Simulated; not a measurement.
`F[Si](F)([SiH3])[SiH3]` + `C[NH][GeH3]` → `C[N]([SiH3])[GeH3]` + `F[SiH](F)[SiH3]` at 700 K and 1 bar (cleavage of the Si–Si bond).

Computed with an electronic-structure code on PBE0-D4/def2-TZVP structures; ΔE is electronic, products minus reactants. CBS: MP2 limit from def2 TZ/QZ plus the TZ coupled-cluster correction, frozen cores. For Ge outer-core shells are correlated without core-valence functions, which leaves a few kJ/mol of doubt a bond. Scalar relativity is left out up to krypton.

```json
{"species": "`F[Si](F)([SiH3])[SiH3]`", "CCSD(T)/CBS energy (Eh)": "-1070.54606", "H − E (kJ/mol)": "243.0", "S (J/(mol·K))": "536.0"}
{"species": "`C[NH][GeH3]`", "CCSD(T)/CBS energy (Eh)": "-2173.06430", "H − E (kJ/mol)": "268.1", "S (J/(mol·K))": "408.1"}
{"species": "`C[N]([SiH3])[GeH3]`", "CCSD(T)/CBS energy (Eh)": "-2463.36560", "H − E (kJ/mol)": "332.8", "S (J/(mol·K))": "504.3"}
{"species": "`F[SiH](F)[SiH3]`", "CCSD(T)/CBS energy (Eh)": "-780.26920", "H − E (kJ/mol)": "171.7", "S (J/(mol·K))": "433.7"}
```

H − E and S are ideal-gas, rigid-rotor, harmonic terms from PBE0-D4/def2-TZVP, for one conformer and one mirror image of each species. 1 Eh = 2625.50 kJ/mol, R = 8.31446 J/(mol·K).

Q: By hand: ΔE, ΔH, ΔS and ΔG.

A: ΔE = (-2463.36560) + (-780.26920) − (-1070.54606) − (-2173.06430) = -0.02444 Eh = -64.2 kJ/mol. Δ(H − E) = 332.8 + 171.7 − 243.0 − 268.1 = -6.6, so ΔH = -70.8 kJ/mol. ΔS = 504.3 + 433.7 − 536.0 − 408.1 = -6.1 J/(mol·K). ΔG = -70.8 − 700 × (-6.1)/1000 = -66.5 kJ/mol.

Q: By hand: the equilibrium constant, and the temperature at which ΔG would vanish if ΔH and ΔS stayed fixed.

A: log₁₀ K = −ΔG/(RT ln 10) = 5.0. ΔG = 0 at ΔH/ΔS = 11607 K, far beyond where these terms or the molecules hold.

The number of gas molecules stays the same, so ΔS is small and ΔH decides. A doubt of 5 kJ/mol in ΔE shifts log₁₀ K by 0.4 here. Other conformers and mirror images would add mixing entropy, several J/(mol·K) or more a flexible species. These are equilibria of isolated gas molecules and say nothing of rates. Largest T1 diagnostic: 0.013 (customary marks: 0.02 for closed shells, 0.045 for open ones).

Wall-clock times of runs on species here (8 to 13 atoms): PBE0-D4/def2-TZVP relaxation (4 runs), 20 s to 3 min each; PBE0-D4/def2-TZVP vibrational analysis (4 runs), 1.9 to 9.5 min each. They ran on 2 to 4 threads of AMD EPYC or AMD EPYC 7B13 (where recorded). Some hosts were shared, and the program was a development build.
